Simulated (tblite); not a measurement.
Species: C6H15N (charge +1 and doublet state).
Structure used (GFN2-xTB), in Å, numbered top down from 1:
```
atom  x, y, z in Å
C1    -2.0102    1.0527   -0.6280
C2    -1.2460   -0.2528   -0.7202
C3     0.0236   -0.3666    0.1151
C4    -0.1474    0.1084    1.5456
C5     0.6031   -1.7719    0.0522
C6     1.1092    0.6069   -0.6286
N7     2.3259    0.6978    0.0066
H8    -1.4045    1.8965   -0.9661
H9    -2.8792    1.0145   -1.2805
H10   -2.3487    1.2570    0.3836
H11   -1.0272   -0.4817   -1.7656
H12   -1.9143   -1.0503   -0.3725
H13   -1.0155   -0.3823    1.9843
H14    0.7140   -0.1506    2.1561
H15   -0.3164    1.1803    1.6092
H16    0.7332   -2.1111   -0.9724
H17    1.5538   -1.8430    0.5735
H18   -0.0848   -2.4599    0.5421
H19    0.5949    1.5751   -0.6265
H20    1.2313    0.2248   -1.6418
H21    2.4002    1.1725    0.8936
H22    3.0945    0.1031   -0.2606
```

Level: GFN2-xTB in tblite, geometry and Hessian alike; calculated harmonic values, unscaled, isolated species. This tight-binding method is rough: wavenumbers can miss measured ones by several per cent, in bad cases by 10 to 20. One conformer, not necessarily the lowest. Open shells enter through the occupations alone, without spin polarisation, and single modes of such species can be off by tens of per cent.

Harmonic wavenumbers (cm⁻¹): 78.4, 102.6, 193.2, 219.1, 228.9, 257.7, 281.8, 305.3, 328.0, 342.4, 405.8, 439.9, 473.9, 506.4, 672.2, 778.8, 811.5, 844.6, 935.7, 947.9, 984.5, 990.4, 1020.0, 1034.5, 1098.0, 1117.2, 1169.1, 1190.2, 1220.5, 1232.9, 1250.1, 1270.5, 1322.6, 1380.7, 1394.4, 1398.8, 1409.6, 1414.2, 1442.2, 1447.1, 1453.8, 1459.9, 1462.7, 1474.1, 1487.2, 2893.9, 2912.4, 2970.4, 2983.3, 3003.2, 3018.4, 3023.1, 3047.4, 3049.4, 3050.6, 3053.0, 3056.5, 3060.4, 3433.5, 3490.5.

A = 3262, B = 1879, C = 1677 MHz; mass 101.120 u (most abundant isotopes); point group C1, symmetry number 1; spin multiplicity 2.

What is the zero-point energy?

½Σν̃ = 43663 cm⁻¹ = 124.84 kcal/mol.

Entropy at 400 K, 1 bar (ideal gas, RRHO, classical rotation)?

Translation 41.24, rotation 28.71, vibration 36.40, spin (R ln 2) 1.38: S = 107.7 cal/(mol K).

And Cp and H(400 K) − H(0)?

Cp = 50.13 cal/(mol K), of which vibrations give 42.18 (their classical limit is 60 R = 119.2); H(400 K) − H(0) = 11.36 kcal/mol without the zero-point energy, 8.18 from vibrations.

Blend soft modes into free rotors: weight 1/[1 + (100 cm⁻¹/ν̃)⁴] for the oscillator and the rest for a rotor with moment μB/(μ + B), μ = h/(8π²ν), B = 10⁻⁴⁴ kg m². What vibrational entropy results?

35.16 cal/(mol K) in place of 36.40, which changes −T·S at 400 K by +0.49 kcal/mol.

What must be added to the electronic energy to get the Gibbs energy at 400 K and 1 bar?

ZPE + [H(400 K) − H(0)] − T·S = 124.84 + 11.36 − 43.09 = 93.11 kcal/mol.

How do the functions run with temperature in this model?

```csv
T (K),S (cal/(mol K)),Cp (cal/(mol K)),H − H(0) (kcal/mol),G − H(0) (kcal/mol),ln q(vib)
150,73.8,23.5,2.17,-8.90,1.88
250,88.3,34.0,5.05,-17.02,4.24
298.15,94.7,39.2,6.81,-21.42,5.44
600,131.6,68.1,23.27,-55.71,13.21
900,163.0,86.2,46.62,-100.03,20.79
```

q(vib) and H(0) count from the zero-point level.

Which modes carry the vibrational entropy at 400 K?

78.4 cm⁻¹: 4.51; 102.6 cm⁻¹: 3.98; 193.2 cm⁻¹: 2.75; 219.1 cm⁻¹: 2.51; 228.9 cm⁻¹: 2.43; 257.7 cm⁻¹: 2.21 cal/(mol K); the other 54 give 18.01 together.

Hindered rotation and anharmonicity are outside this model. Other conformers, if any are populated, would add a mixing term that is left out. The structure is chiral; the term R ln 2 for an equal mix with its mirror image is left out.

Timing: the GFN2-xTB harmonic vibrations run behind this (22 atoms in its input) took 0.77 s of wall time on one thread of Arm Neoverse V1. The host was shared, so the time is rough.
